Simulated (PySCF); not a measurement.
A geometry optimisation, step by step.

Species: W(CO)6, C₆O₆W (singlet state).
Bonds: W1–C2, W1–C4, W1–C6, W1–C8, W1–C10, W1–C12, C2–O3, C4–O5, C6–O7, C8–O9, C10–O11, C12–O13.

Computed by this run: PBE0-D3(BJ)/def2-SVP geometry optimisation, gas phase, def2 core potentials past Kr in PySCF 2.14.0; density fitting, grid level 1; the optimiser is geomeTRIC in internal coordinates, started from a GFN2-xTB structure with every atom displaced at random (about 0.03 Å). The frame can shift and turn from step to step; on so coarse a grid that alone can change the energy by a few meV, and forces under 0.02 eV/Å are noise.

Step 0: E = -20297.7947 eV, largest atomic force 6.372 eV/Å
```
atom  x, y, z in Å  |  force x, y, z in eV/Å
W1      0.062   -0.077    0.012   -1.659   4.624  -1.106
C2     -0.027   -0.017    2.004    0.150  -0.606  -1.138
O3     -0.079   -0.012    3.121   -0.148   0.228   3.113
C4      0.109    0.010   -2.021   -0.696  -0.791  -3.364
O5      0.007   -0.012   -3.179    0.472   0.333   2.291
C6      1.999    0.023   -0.001    6.304  -0.813   0.442
O7      3.176    0.008    0.008   -3.183   0.389  -0.155
C8     -1.964    0.007   -0.023   -6.152  -0.819   0.600
O9     -3.152    0.001    0.046    4.838   0.309  -0.475
C10    -0.018    2.003    0.033    0.221   0.236  -0.114
O11    -0.044    3.138    0.032   -0.089   0.391   0.058
C12     0.028   -2.008    0.019    0.173   0.712  -0.140
O13    -0.069   -3.117   -0.028   -0.230  -4.194  -0.012
```

Step 1: E = -20298.6983 eV, largest atomic force 1.341 eV/Å
```
atom  x, y, z in Å  |  force x, y, z in eV/Å
W1      0.037   -0.035   -0.005   -0.260   1.314  -0.066
C2      0.026   -0.036    2.066   -0.164  -0.124  -0.517
O3      0.018   -0.038    3.203    0.038   0.042   0.535
C4      0.030    0.026   -2.083   -0.238  -0.370  -0.297
O5     -0.065    0.027   -3.224    0.199   0.128   0.376
C6      2.087    0.005    0.069    1.281  -0.273  -0.033
O7      3.238    0.002    0.110   -1.001   0.117  -0.024
C8     -2.042    0.010   -0.066   -0.801  -0.340   0.325
O9     -3.190    0.021   -0.040    0.868   0.097  -0.156
C10    -0.029    2.072   -0.005    0.184  -0.660  -0.010
O11    -0.057    3.210   -0.010   -0.057   0.247   0.018
C12     0.024   -2.089    0.014   -0.126   0.297  -0.245
O13    -0.046   -3.226   -0.006    0.075  -0.476   0.092
```

Step 2: E = -20298.7411 eV, largest atomic force 0.616 eV/Å
```
atom  x, y, z in Å  |  force x, y, z in eV/Å
W1      0.030   -0.016   -0.001   -0.145   0.148  -0.012
C2     -0.081   -0.002    2.069    0.280  -0.071   0.102
O3     -0.135    0.015    3.211   -0.072   0.006  -0.109
C4      0.062   -0.004   -2.073   -0.189  -0.027   0.225
O5      0.027   -0.002   -3.213    0.086   0.017  -0.229
C6      2.101    0.020   -0.025   -0.195  -0.102   0.220
O7      3.241    0.040   -0.037    0.225   0.029  -0.053
C8     -2.044   -0.024    0.001    0.615   0.017  -0.018
O9     -3.181   -0.017    0.031   -0.596  -0.009  -0.035
C10     0.023    2.054    0.038   -0.027  -0.160  -0.108
O11     0.014    3.194    0.060    0.007   0.208   0.032
C12     0.012   -2.084   -0.011   -0.059  -0.294  -0.046
O13    -0.038   -3.227   -0.026    0.071   0.238   0.031
```

Step 3: E = -20298.7570 eV, largest atomic force 0.317 eV/Å
```
atom  x, y, z in Å  |  force x, y, z in eV/Å
W1      0.017   -0.004   -0.006    0.052  -0.236   0.092
C2     -0.005   -0.021    2.064   -0.046   0.083   0.167
O3     -0.018   -0.019    3.207    0.008  -0.034  -0.127
C4      0.009    0.010   -2.075   -0.009   0.027   0.075
O5     -0.028    0.022   -3.215    0.039  -0.013  -0.144
C6      2.090   -0.002    0.049   -0.259   0.070  -0.118
O7      3.229    0.007    0.074    0.271  -0.026   0.039
C8     -2.053   -0.012   -0.038    0.275   0.074   0.070
O9     -3.193   -0.003   -0.041   -0.314  -0.035  -0.030
C10    -0.001    2.059    0.005    0.002   0.102   0.011
O11    -0.016    3.201    0.016    0.004   0.059  -0.006
C12     0.014   -2.074   -0.008   -0.074  -0.264  -0.037
O13    -0.014   -3.217   -0.009    0.050   0.192   0.009
```

Step 4: E = -20298.7623 eV, largest atomic force 0.153 eV/Å
```
atom  x, y, z in Å  |  force x, y, z in eV/Å
W1      0.016   -0.008   -0.001   -0.026   0.029  -0.022
C2     -0.019   -0.016    2.070    0.012   0.014  -0.001
O3     -0.041   -0.014    3.212   -0.003  -0.010   0.003
C4      0.021    0.007   -2.075   -0.035  -0.005  -0.033
O5     -0.002    0.017   -3.217    0.038   0.000   0.051
C6      2.089    0.000    0.029    0.044   0.011  -0.019
O7      3.231    0.007    0.045   -0.053  -0.006   0.006
C8     -2.056   -0.012   -0.025   -0.134   0.019   0.040
O9     -3.199   -0.007   -0.027    0.150  -0.013  -0.022
C10     0.000    2.067    0.012    0.013   0.001   0.009
O11    -0.012    3.209    0.023    0.000  -0.049  -0.007
C12     0.011   -2.081   -0.010   -0.035  -0.001  -0.006
O13    -0.010   -3.222   -0.013    0.029   0.010   0.001
```

Step 5: E = -20298.7633 eV, largest atomic force 0.037 eV/Å
```
atom  x, y, z in Å  |  force x, y, z in eV/Å
W1      0.012   -0.007    0.000   -0.003  -0.002  -0.017
C2     -0.021   -0.014    2.072    0.013   0.005  -0.001
O3     -0.043   -0.015    3.214    0.000  -0.005  -0.004
C4      0.022    0.007   -2.073   -0.024  -0.001  -0.002
O5      0.011    0.016   -3.215    0.023  -0.002   0.012
C6      2.085    0.002    0.023    0.004  -0.002  -0.001
O7      3.227    0.008    0.036   -0.016  -0.002   0.001
C8     -2.060   -0.012   -0.021   -0.029   0.015   0.017
O9     -3.202   -0.010   -0.026    0.027  -0.008  -0.011
C10     0.002    2.066    0.013   -0.002   0.005   0.009
O11    -0.007    3.208    0.023    0.004  -0.015  -0.006
C12     0.008   -2.080   -0.010   -0.013   0.011   0.006
O13    -0.005   -3.222   -0.013    0.016   0.000  -0.004
```

Step 6: E = -20298.7638 eV, largest atomic force 0.029 eV/Å
```
atom  x, y, z in Å  |  force x, y, z in eV/Å
W1      0.006   -0.004    0.001   -0.001  -0.025  -0.001
C2     -0.018   -0.013    2.074    0.000  -0.002  -0.004
O3     -0.037   -0.017    3.215    0.005   0.000   0.002
C4      0.022    0.007   -2.071   -0.002   0.006   0.009
O5      0.027    0.015   -3.212    0.003  -0.003  -0.011
C6      2.079   -0.003    0.019   -0.020   0.012   0.007
O7      3.221   -0.002    0.030    0.011  -0.004  -0.003
C8     -2.066   -0.007   -0.017    0.019  -0.003  -0.006
O9     -3.207   -0.009   -0.029   -0.024   0.000   0.003
C10    -0.002    2.067    0.013    0.007   0.007   0.002
O11    -0.010    3.209    0.021    0.001   0.003  -0.002
C12     0.008   -2.078   -0.009   -0.001   0.027   0.010
O13     0.008   -3.219   -0.013    0.001  -0.017  -0.005
```

Step 7: E = -20298.7639 eV, largest atomic force 0.021 eV/Å
```
atom  x, y, z in Å  |  force x, y, z in eV/Å
W1      0.003   -0.004    0.002    0.012  -0.001   0.003
C2     -0.016   -0.015    2.074   -0.013   0.001  -0.005
O3     -0.030   -0.021    3.216    0.008   0.000   0.004
C4      0.020    0.008   -2.070    0.004   0.000   0.002
O5      0.029    0.015   -3.212   -0.002  -0.002  -0.003
C6      2.075    0.002    0.020   -0.008  -0.013   0.000
O7      3.217    0.005    0.031    0.006   0.003  -0.001
C8     -2.069   -0.010   -0.018    0.006   0.002  -0.005
O9     -3.211   -0.014   -0.031   -0.007   0.002   0.005
C10     0.002    2.068    0.012   -0.018   0.002   0.003
O11     0.000    3.210    0.018    0.007   0.001  -0.001
C12     0.004   -2.077   -0.008    0.009   0.019   0.002
O13     0.006   -3.219   -0.012   -0.003  -0.015  -0.002
```

Question: Summarise the path.

Answer: The energy falls by 93.51 kJ/mol from step 0 to step 7; nine tenths of that is first reached at step 1. It falls at every step. The largest force goes from 6.372 to 0.021 eV/Å. Among the bonds W1–C12 changes most, from 1.931 to 2.073 Å; the atoms move by 0.089 Å rms after alignment.

Question: Follow the three bonds and two angles with the largest change from start to end.

Answer: 
| step | E above end (kJ/mol) | largest force (eV/Å) | W1–C12 (Å) | W1–C6 (Å) | W1–C2 (Å) | W1–C4–O5 (°) | C6–W1–C8 (°) |
| --- | --- | --- | --- | --- | --- | --- | --- |
| 0 | 93.51 | 6.372 | 1.931 | 1.940 | 1.994 | 172.7 | 174.5 |
| 1 | 6.33 | 1.341 | 2.054 | 2.051 | 2.071 | 175.2 | 177.6 |
| 2 | 2.19 | 0.616 | 2.068 | 2.072 | 2.073 | 177.3 | 179.0 |
| 3 | 0.66 | 0.317 | 2.070 | 2.074 | 2.070 | 178.3 | 179.4 |
| 4 | 0.15 | 0.153 | 2.072 | 2.073 | 2.072 | 178.7 | 179.8 |
| 5 | 0.05 | 0.037 | 2.073 | 2.074 | 2.072 | 179.2 | 179.9 |
| 6 | 0.00 | 0.029 | 2.073 | 2.073 | 2.072 | 179.8 | 179.9 |
| 7 | 0.00 | 0.021 | 2.073 | 2.073 | 2.072 | 179.9 | 180.0 |

The cost below is that of the whole optimisation. Time: 1.9 min wall, 4.7 min CPU; peak memory 1.2 GiB. Hardware: AMD EPYC 7R43, 2 threads, shared host with 256 logical CPUs at a one-minute load of 59.
